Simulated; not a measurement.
Reactions of `O[SiH2]C[SiH2]F`.

Isolated molecules relaxed with PBE0-D4/def2-TZVP; ΔE leaves out vibrations. CBS: MP2 limit from def2 TZ/QZ plus the TZ coupled-cluster correction, frozen cores. This one scheme is used for every species. One conformer a species, not always the lowest.

```csv
reaction,CCSD/CBS(def2) (kJ/mol),CCSD(T)/CBS(def2) (kJ/mol)
`O[SiH2]C[SiH2]F` + `N[Si](O)(F)F` → `O[SiH2]N[Si](O)(F)F` + `C[SiH2]F`,-68,-68
`O[SiH2]C[SiH2]F` + `O[Si](F)(Cl)Cl` → `O[SiH2]O[Si](F)(Cl)Cl` + `C[SiH2]F`,-127,-124
`O[SiH2]C[SiH2]F` + H₂S → `O[SiH2]C[SiH2]S` + H–F,79,75
`O[SiH2]C[SiH2]F` + `CC` → `CC[SiH2]F` + `C[SiH2]O`,14,14
`O[SiH2]C[SiH2]F` + `[SiH3]N[SiH3]` → `F[SiH2]N([SiH3])[SiH3]` + `C[SiH2]O`,-69,-70
`O[SiH2]C[SiH2]F` → `FC[SiH2]O[SiH3]`,153,155
`O[SiH2]C[SiH2]F` + `CO[SiH2]S` → `CO[SiH2]S[SiH2]F` + `C[SiH2]O`,-67,-69
`O[SiH2]C[SiH2]F` + HCl → `F[SiH2]C[SiH2]Cl` + H₂O,-10,-11
`O[SiH2]C[SiH2]F` + `CCCS` → `O[SiH2]C[SiH2]S` + `CCCF`,108,108
`O[SiH2]C[SiH2]F` → `OC[SiH2]F` + `[SiH2]`,448,452
```

Largest T1 diagnostic: 0.014, for `[SiH2]`.

Wall-clock times of runs on species here: PBE0-D4/def2-TZVP vibrational analysis (19 runs), 0.8 s to 3.6 min each. They ran on 2 to 4 threads of various AMD EPYC, Arm Neoverse and Intel Xeon processors (where recorded), plus one NVIDIA H100 GPU for 3 of the runs. Some shared hosts and GPUs; development build.
